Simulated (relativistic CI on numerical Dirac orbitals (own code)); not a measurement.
## Cf³⁶⁺: sensitivity of the levels to the model

Base calculation: Dirac-Coulomb-Breit CI, separate exchange-only KLI orbitals for each configuration, a model potential for QED, unscaled Slater integrals.

Configurations in the expansion (outside the closed core [Kr]): 4d10 4f14 5s2, 4d10 4f14 5s 5p, 4d10 4f14 5s 5d, 4d10 4f14 5s 5f, 4d10 4f14 5p 5d, 4d10 4f13 5s2 5p, 4d10 4f14 5s 5g, 4d10 4f13 5s2 5d, 4d10 4f14 5s 6s, 4d10 4f14 5p 5g, 4d10 4f14 5d 5f, 4d10 4f14 5s 6p, 4d10 4f13 5s2 5f, 4d10 4f14 5s 6d, 4d10 4f13 5s2 6s, 4d9 4f14 5s2 5p, 4d10 4f14 5s 6f, 4d10 4f14 5p2, 4d10 4f13 5p3, 4d10 4f13 5p2 5d, 4d10 4f14 5d2, 4d10 4f13 5p 5d2, 4d10 4f13 5d3, 4d10 4f14 5f2, 4d10 4f13 5p 5f2, 4d10 4f13 5d 5f2, 4d10 4f14 5p 5f, 4d10 4f13 5p2 5f, 4d10 4f13 5p 5d 5f, 4d10 4f14 5g2, 4d10 4f13 5p 5g2, 4d10 4f13 5d 5g2, 4d10 4f14 5d 5g, 4d10 4f13 5p 5d 5g, 4d10 4f13 5d2 5g. Double excitations out of closed p, d and f shells are left out; levels of such configurations are missing from the list, as are those of other unlisted configurations, and high levels can miss mixing partners. These lack a partner that the ground configuration has and come out too high: 4d10 4f13 5s2 6s, 4d9 4f14 5s2 5p, 4d10 4f13 5s2 5f.

Variants: (1) P86 correlation estimate; (2) only the first 3 configurations. Shifts of the energy above 4d10 4f14 5s2 1S_0, in cm⁻¹, for the lowest level and the first level of each name with at least 55 % of one term (blank where a level changes its place among those of its configuration and J or its character, or is not in the variant):

```tsv
Level	Base	Δ(1)	Δ(2)
4d10 4f14 5s2 1S_0	0	0	0
4d10 4f14 5s 5p 3P°_0	580124	+1959	-8437
4d10 4f14 5s 5p 3P°_1	626992	+1962	-6001
4d10 4f14 5p2 3P_0	1312002	+3708	
4d10 4f14 5s 5p 3P°_2	1483495	+1961	-7987
4d10 4f14 5s 5p 1P°_1	1579082	+1969	-1313
4d10 4f14 5p2 3P_1	2170378	+3721	
4d10 4f14 5p2 1D_2	2180596	+3728	
4d10 4f13 5s2 5p 3D_3	2358948	+9969	
4d10 4f13 5s2 5p 3G_3	2494722	+9971	
4d10 4f14 5s 5d 3D_1	2525415	+4007	-2806
4d10 4f14 5s 5d 3D_2	2548457	+4270	-5250
4d10 4f14 5s 5d 3D_3	2690075	+4010	-2467
4d10 4f14 5s 5d 1D_2	2731348	+4006	-1254
```

At this charge energies of transitions that change n are usually good to better than 1 %, and those within a shell (Δn = 0) to a few per cent.

Ionisation energy from the two ground configurations alone: base 1415.13 eV; P86 correlation estimate 1416.21 eV. The NIST ASD value (theoretical) is 1420 eV.

LS names give the leading component of a level, which can be under half, so a name can repeat, a term be missing and a line seem to break the LS rules.

Time and hardware: 3 timed runs behind this took 0.15 to 17 s of wall time each, on one thread of Arm Neoverse V1 or Arm Neoverse V2. The hosts were shared, so the times are rough.
